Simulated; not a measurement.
The numbers below are computed, except where a source is named.
Charge is removed step by step from the 5d5/2 level of Rn+, starting from [Xe] 4f14 5d(3/2: 4, 5/2: 6) 6s2 6p5. Level of theory: Dirac Kohn-Sham, LDA (Slater exchange, Perdew-Wang correlation), spin-unpolarised, spherical densities, finite nucleus; open shells fill j = l - 1/2 first; Fermi nuclear charge, rms radius 5.6915 fm (a radial shooting solver on a logarithmic mesh with Libxc functionals).

removed (e),E - E(0) (eV),eigenvalue (eV),E minus straight line (eV)
0,0.000,-53.407,0.000
0.1,5.415,-54.894,-0.688
0.2,10.979,-56.395,-1.227
0.3,16.694,-57.909,-1.614
0.4,22.562,-59.437,-1.850
0.5,28.582,-60.977,-1.932
0.6,34.757,-62.530,-1.860
0.7,41.088,-64.095,-1.632
0.8,47.577,-65.672,-1.247
0.9,54.223,-67.260,-0.703
1,61.029,-68.860,0.000

Removing the whole electron costs 61.029 eV by Delta-SCF, against 53.407 eV from minus the eigenvalue at the starting occupation. Slater's transition state (half an electron removed) gives 60.977 eV. Integrating minus the eigenvalue over the occupation (Janak's theorem) gives 61.029 eV. The mean slope of the eigenvalue, de/dn, is 15.5 eV per electron.

Time and hardware: 11 timed runs behind this took 0.22 to 0.23 s of wall time each (median 0.23 s), on one thread (processor not recorded).
